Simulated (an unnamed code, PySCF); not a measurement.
Gas-phase reaction (SMILES): C[SiH](Cl)N[SiH3] + H+ -> C[Si@H](Cl)[NH2+][SiH3]; protonation at N, whose ΔH is minus the proton affinity.

Each molecule is optimised on its own at B3LYP-D3(BJ)/def2-TZVP (unnamed code), one conformer each, not searched for the lowest. Valence correlation only, unless marked. No spin-orbit coupling. No relativistic terms. CBS marks a two-point X^-3 extrapolation of the correlation energy; Hartree-Fock from the larger set. Thermal terms are rigid-rotor harmonic-oscillator values from B3LYP-D3(BJ) frequencies (unnamed code or PySCF) at 298.15 K and 1 atm. 1 Eh = 627.5095 kcal/mol. The proton has no electrons: its energy is zero and its thermal terms are those of translation.

```tsv
species	E, CCSD(T)/CBS(cc-pV(T+d)Z,cc-pV(Q+d)Z) (unnamed code) (Eh)	E, r2SCAN-D4/def2-TZVPD (unnamed code + dftd4) (Eh)	H - E (Eh)
C[SiH](Cl)N[SiH3]	-1135.61151	-1136.91052	0.09904
H+	0.00000	0.00000	0.00236
C[Si@H](Cl)[NH2+][SiH3]	-1135.94897	-1137.24877	0.11246
```

**Question.** Work out ΔE and ΔH at 298.15 K at the first level, then ΔH at the second.

**Answer.** 
1. ΔE = [(-1135.94897)] - [(-1135.61151) + (0.00000)] = -0.33746 Eh = -211.8 kcal/mol at CCSD(T)/CBS(cc-pV(T+d)Z,cc-pV(Q+d)Z).
2. The terms H - E add up to 0.01106 Eh, so ΔH = (-0.33746 + (0.01106))×627.5095 = -204.8 kcal/mol.
3. At r2SCAN-D4/def2-TZVPD the same steps give ΔE = -212.3 and ΔH = -205.3 kcal/mol, a shift of -0.5 from the first level.
4. These values are not checked against measurement here, since the tables used lack a sound gas-phase enthalpy of formation for at least one species, or one in the same ion convention.
